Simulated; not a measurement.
All-electron atom: Lu in [Xe] 4f14 5d1 6d2 (not the ground configuration).

Method: scalar-relativistic Kohn-Sham, LDA (Slater exchange, Perdew-Wang correlation), spin-polarised, spherical densities, point nucleus; open shells are filled with parallel spins first (spin-orbit coupling, left out, can overturn this in heavy ions); computed with a radial shooting solver on a logarithmic mesh with Libxc functionals.

Energy parts (hartree):
total: -14554.0308
kinetic: 15901.2251
electron-nucleus: -35857.8021
Hartree: 5693.7097
exchange-correlation: -291.1635

Orbitals (lengths in bohr, moments of r in powers of bohr; <r^-3> diverges for s and p1/2; r(90%) holds 90 % of the orbital's charge):
orbital  occ.  eigenvalue (hartree)   <1/r>    <r^-3>  r(90%)       <r^4>
1s down     1             -2322.505   82.17         -  0.0351   7.082e-07
1s up       1             -2322.504   82.17         -  0.0351   7.082e-07
2s up       1             -395.5998   19.17         -   0.127   0.0001083
2s down     1             -395.5987   19.17         -   0.127   0.0001083
2p up       3             -348.1826   17.55     16850   0.119  0.00008353
2p down     3             -348.1818   17.55     16850   0.119  0.00008353
3s up       1             -89.82852   7.085         -   0.312    0.004037
3s down     1             -89.82845   7.085         -   0.312    0.004037
3p up       3             -75.60173   6.585      3695   0.318    0.004296
3p down     3             -75.60162   6.584      3695   0.318    0.004296
3d up       5             -58.49392   6.235     483.3   0.299    0.003338
3d down     5             -58.49343   6.235     483.3   0.299    0.003338
4s up       1             -18.06396   3.002         -   0.687     0.09714
4s down     1             -18.06352   3.002         -   0.687     0.09713
4p up       3             -13.39360   2.735     845.4   0.740      0.1295
4p down     3             -13.39314   2.735     845.4   0.740      0.1295
4d up       5              -7.30230   2.421     93.33   0.824      0.1987
4d down     5              -7.30154   2.421     93.34   0.824      0.1984
5s up       1              -2.51290   1.135         -    1.69       3.582
5s down     1              -2.50021   1.137         -    1.69       3.544
5p up       3              -1.43351  0.9380     106.8    2.05       7.674
5p down     3              -1.41552  0.9419     107.9    2.04       7.542
4f up       7              -0.61898   1.827     13.89    1.25       1.475
4f down     7              -0.61524   1.832     13.95    1.24       1.407
6s up       0              -0.35922  0.3950         -    4.70       209.1
6s down     0              -0.32869  0.3944         -    4.70       209.5
5d up       1              -0.29763  0.5559     4.289    3.69       82.16
5d down     0              -0.26932  0.5601     4.394    3.67       80.52
6p up       0              -0.18796  0.2915     9.771    6.44       722.4
6p down     0              -0.15822  0.2910     9.673    6.46       739.5
6d up       2              -0.04848  0.1584    0.3789    11.7        7859
6d down     0              -0.02591  0.1388    0.2738    13.6       14440
5f up       0              -0.00659  0.1069  0.007082    16.2       30750

The highest occupied level is 6d up at -1.319 eV. The configuration is held as typed, so some empty levels lie below it. The density falls to 0.001 e/bohr^3 at r = 3.68 bohr.

Cost: the run behind this took 0.38 s of wall time on one thread (processor not recorded).
